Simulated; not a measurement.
Reactions of C$_{2}$H$_{5}$GeSb (`C#[C][GeH2][SbH2]`).

Program: an electronic-structure code. Geometries: PBE0-D4/def2-TZVP. ΔE: electronic, gas phase. CCSD(T)/CBS is the MP2 limit (def2-TZVPP, def2-QZVPP) plus CCSD(T) − MP2 in def2-TZVPP, frozen cores. This one scheme is used for every species. Functionals use def2-TZVPP. B3LYP here is the variant with VWN-RPA as its local correlation; programs differ in this. def2 core potentials past Kr. For Ga, Ge, I, Sb outer-core shells are correlated without core-valence functions, which leaves a few kJ/mol of doubt a bond. Scalar relativity is left out up to krypton. One conformer a species, not always the lowest.

| reaction | CCSD(T)/CBS(def2) (kcal/mol) |
| --- | --- |
| `C#[C][GeH2][SbH2]` + `[NH2][GaH2]` → `C#[C][GeH2][GaH][NH2]` + stibine | 2.7 |
| `C#[C][GeH2][SbH2]` + `CC(F)Cl` → `C#CC(C)(F)Cl` + `[GeH3][SbH2]` | ? |
| `C#[C][GeH2][SbH2]` + `C=NCO` → `C=NC[O][SbH2]` + `C#[C][GeH3]` | 12.0 |
| `C#[C][GeH2][SbH2]` + `N[SiH](O)F` → `N[SiH](F)[O][SbH2]` + `C#[C][GeH3]` | ? |
| `C#[C][GeH2][SbH2]` + GeH₄ → `[GeH3][SbH2]` + `C#[C][GeH3]` | 0.7 |
| `C#[C][GeH2][SbH2]` + HI → `[SbH2][I]` + `C#[C][GeH3]` | -9.4 |
| `C#[C][GeH2][SbH2]` + `NCN` → `C#CNCN` + `[GeH3][SbH2]` | 16.6 |

Q: Fill in the missing values. (Estimate.)

A: Computed: `C#[C][GeH2][SbH2]` + `CC(F)Cl` → `C#CC(C)(F)Cl` + `[GeH3][SbH2]`: +13.7 kcal/mol; `C#[C][GeH2][SbH2]` + `N[SiH](O)F` → `N[SiH](F)[O][SbH2]` + `C#[C][GeH3]`: +10.0 kcal/mol.

Largest T1 diagnostic: 0.014, for `[NH2][GaH2]`.

Wall times of runs on species here (2 to 11 atoms): PBE0-D4/def2-TZVPP single point (17 runs), 0.35 to 3.9 s each on 2 to 4 threads, plus one NVIDIA H100 GPU for one of the runs; PBE0-D4/def2-TZVP vibrational analysis (13 runs), 3.5 s to 3.2 min each on 2 to 4 threads. They ran on various AMD EPYC and Arm Neoverse processors (where recorded). Some hosts and some GPUs were shared with other jobs. The program was a development build.
